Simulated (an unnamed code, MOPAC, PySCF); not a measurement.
Molecule: iodo(trimethyl)germane, C3H9GeI, net charge 0, singlet state. SMILES: [I][Ge]([CH3])([CH3])[CH3]
Structure (B3LYP-D3(BJ)/def2-TZVP (unnamed code) minimum search):
```xyz
14

C      1.7225    -1.1719    -1.3632
Ge     0.1412    -0.0534    -1.0611
C     -1.4842    -0.8576    -1.8056
C      0.4077     1.7851    -1.6869
I     -0.1974     0.0747     1.4836
H      1.9096    -1.2577    -2.4353
H      2.5934    -0.7265    -0.8849
H      1.5627    -2.1664    -0.9496
H     -2.3501    -0.2420    -1.5669
H     -1.3897    -0.9343    -2.8904
H     -1.6338    -1.8531    -1.3906
H      1.2828     2.2210    -1.2076
H     -0.4642     2.3922    -1.4486
H      0.5568     1.7848    -2.7683
```

Wanted: vertical ionisation energy to the doublet, in eV. Set-up: each state is the SCF solution reached for its charge and spin; dispersion terms only where a functional's name holds one; LANL2DZ with its own core potentials from Na on; open shells spin-unrestricted; STO-3G and 3-21G all-electron and non-relativistic; valence correlation only (noble-gas shells and the d and f shells of earlier blocks); def2 sets with scalar-relativistic core potentials past Kr; spin-orbit terms left out; PM7 with its own dispersion and hydrogen-bond terms; 6-31G* and kin with 6d, 5d where marked. Ab initio and DFT rows: single points at B3LYP-D3(BJ) geometries (unnamed code). Semi-empirical rows: differences of heats of formation at the shared geometry for vertical values.

```
level                                    program  vertical ionisation energy to the doublet (eV)
---------------------------------------  -------  ----------------------------------------------
AM1                                        MOPAC                                            9.11
PM3                                        MOPAC                                            9.29
PM7                                        MOPAC                                            8.74
PBE/6-31G* with LANL2DZ past Ar          unnamed                                            8.99
B3LYP/STO-3G                             unnamed                                            7.12
B3LYP/3-21G                              unnamed                                            9.03
B3LYP/6-31G* with LANL2DZ past Ar        unnamed                                            9.22
M06-2X/6-31G* with LANL2DZ past Ar (5d)    PySCF                                            9.48
MP2/6-31G* with LANL2DZ past Ar          unnamed                                            8.82
PBE0/def2-TZVPD                          unnamed                                            9.12
```

No value to compare with is used here. The 9 habitual levels span 7.12 (B3LYP/STO-3G) to 9.48 eV (M06-2X/6-31G* with LANL2DZ past Ar (5d)); PBE0/def2-TZVPD gives 9.12.

The levels are drawn from those run, B3LYP/6-31G* more often than the rest, none by its result; left out are runs that failed, that the program found above a lower state of the same kind, or whose <S^2> lies over 0.5 above the pure value.
